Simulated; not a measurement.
Trend from Hf to Rn: ionisation energy by Delta-SCF between NIST ground configurations, and size. All-electron calculation, Dirac Kohn-Sham, PBE, spin-unpolarised, spherical densities, finite nucleus; open shells fill j = l - 1/2 first; Fermi nuclear charge, rms radius of each element as measured or else 0.836 A^(1/3) + 0.57 fm. Program: a radial shooting solver on a logarithmic mesh with Libxc functionals.

| species | configuration | IE (eV) | NIST (eV) | kind | -e(HOMO) (eV) | outermost | <r> outermost (bohr) |
|---|---|---|---|---|---|---|---|
| Hf | [Xe] 4f14 5d2 6s2 | 6.697 | 6.825 | exp. | 2.821 (5d3/2) | 6s1/2 | 3.47 |
| Ta | [Xe] 4f14 5d3 6s2 | 8.368 | 7.550 | exp. | 3.740 (5d3/2) | 6s1/2 | 3.32 |
| W | [Xe] 4f14 5d4 6s2 | 8.763 | 7.864 | exp. | 4.648 (5d3/2) | 6s1/2 | 3.20 |
| Re | [Xe] 4f14 5d5 6s2 | 9.157 | 7.834 | exp. | 4.808 (5d5/2) | 6s1/2 | 3.09 |
| Os | [Xe] 4f14 5d6 6s2 | 9.510 | 8.438 | exp. | 5.675 (5d5/2) | 6s1/2 | 2.99 |
| Ir | [Xe] 4f14 5d7 6s2 | 9.833 | 8.967 | exp. | 6.292 (6s1/2) | 6s1/2 | 2.91 |
| Pt | [Xe] 4f14 5d9 6s1 | 9.187 | 8.959 | exp. | 5.603 (5d5/2) | 6s1/2 | 2.94 |
| Au | [Xe] 4f14 5d10 6s1 | 9.420 | 9.226 | exp. | 5.775 (6s1/2) | 6s1/2 | 2.87 |
| Hg | [Hg] | 10.694 | 10.438 | exp. | 6.823 (6s1/2) | 6s1/2 | 2.70 |
| Tl | [Hg] 6p1 | 5.950 | 6.108 | exp. | 2.840 (6p1/2) | 6p1/2 | 3.47 |
| Pb | [Hg] 6p2 | 7.366 | 7.417 | exp. | 3.993 (6p1/2) | 6p1/2 | 3.09 |
| Bi | [Hg] 6p3 | 6.922 | 7.286 | exp. | 3.710 (6p3/2) | 6p3/2 | 3.26 |
| Po | [Hg] 6p4 | 8.207 | 8.418 | exp. | 4.751 (6p3/2) | 6p3/2 | 2.98 |
| At | [Hg] 6p5 | 9.460 | 9.318 | exp. | 5.773 (6p3/2) | 6p3/2 | 2.77 |
| Rn | [Rn] | 10.694 | 10.749 | exp. | 6.791 (6p3/2) | 6p3/2 | 2.60 |

Reference values: NIST Atomic Spectra Database (exp. = measured, semi-emp. = semi-empirical, theory = theoretical value adopted there). Spin polarisation and multiplet splitting are left out, so open shells lie too high by an amount that depends on their filling.

Beside tabulated values, note that spin-unpolarised runs miss the spin-polarisation part of the exchange energy of open shells.

Cost: 30 timed runs behind this took 0.16 to 0.21 s of wall time each (median 0.19 s), on one thread (processor not recorded).
